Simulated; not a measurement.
A nudged elastic band was laid between two geometries of C₂H₂ClSi (6 atoms, charge 1, multiplicity 1).

All numbers below come from an electronic-structure code, RKS PBE0/def2-SVP.

| Property | Result |
| --- | --- |
| movable images | 7 |
| climbing image | yes |
| spring | 5.0 eV/Å² |
| optimiser | quadratic models (default) |
| start path | through a guess of the saddle point |
| force threshold | 0.05 eV/Å |
| iteration limit | 60 |
| end points | relaxed |

Initial state:

```xyz
6
Properties=species:S:1:pos:R:3
Si -1.054 0.992 -1.206
C -0.009 0.208 -0.095
C 0.480 -0.761 0.683
Cl -0.154 -2.297 0.872
H -0.655 2.398 -1.519
H 1.393 -0.540 1.264
```

Final state:

```xyz
6
Properties=species:S:1:pos:R:3
Si -1.336 0.393 -1.157
C 0.433 0.437 0.133
C -0.376 -0.640 -0.002
Cl -0.273 -2.140 0.717
H 0.216 1.390 -0.439
H 1.337 0.560 0.749
```

(1) What changes between the two ends?

(2) Give the energies along the band, and the barrier.

(3) What is the geometry of the highest image?

Answers

(1) Bonds broken: Si1–H5, C3–H6. Bonds formed: Si1–C3, C2–H5, C2–H6.

(2) The forces met the threshold. The highest image is number 3 of 0 to 8, 0.72 eV above the first end and 2.25 eV above the last; the last end lies 1.53 eV below the first. The order of the stationary point at the top wasn't checked. The orbitals stay closed-shell, which can raise the energy where a bond breaks towards radicals; this wasn't checked here. Limits of this set-up: the dipole of an ion depends on the origin.

| image | path coordinate (Å) | energy (eV) | Si1–H5 (Å) | C3–H6 (Å) | Si1–C3 (Å) |
| --- | --- | --- | --- | --- | --- |
| 0 | 0.00 | 0.00 | 1.49 | 1.10 | 3.00 |
| 1 | 0.66 | 0.06 | 1.51 | 1.11 | 3.06 |
| 2 | 1.32 | 0.21 | 1.53 | 1.11 | 3.09 |
| 3 | 1.98 | 0.72 | 1.52 | 1.26 | 3.15 |
| 4 | 2.72 | 0.24 | 1.52 | 1.91 | 3.11 |
| 5 | 3.46 | 0.12 | 1.52 | 2.14 | 2.93 |
| 6 | 4.20 | 0.09 | 1.53 | 2.24 | 2.45 |
| 7 | 4.94 | -0.49 | 1.56 | 2.31 | 1.92 |
| 8 | 5.68 | -1.53 | 1.98 | 2.22 | 1.82 |

(3) 
```xyz
6
Properties=species:S:1:pos:R:3
Si -1.068 1.238 -1.322
C -0.271 -0.053 -0.178
C 0.113 -1.030 0.526
Cl 0.394 -2.404 1.326
H 0.012 2.241 -0.954
H 0.820 0.009 0.603
```

Time of the run: 4.6 min on 1 thread of Intel(R) Xeon(R) 6975P-C (Granite Rapids), with other jobs on the host, peak memory 0.16 GiB.
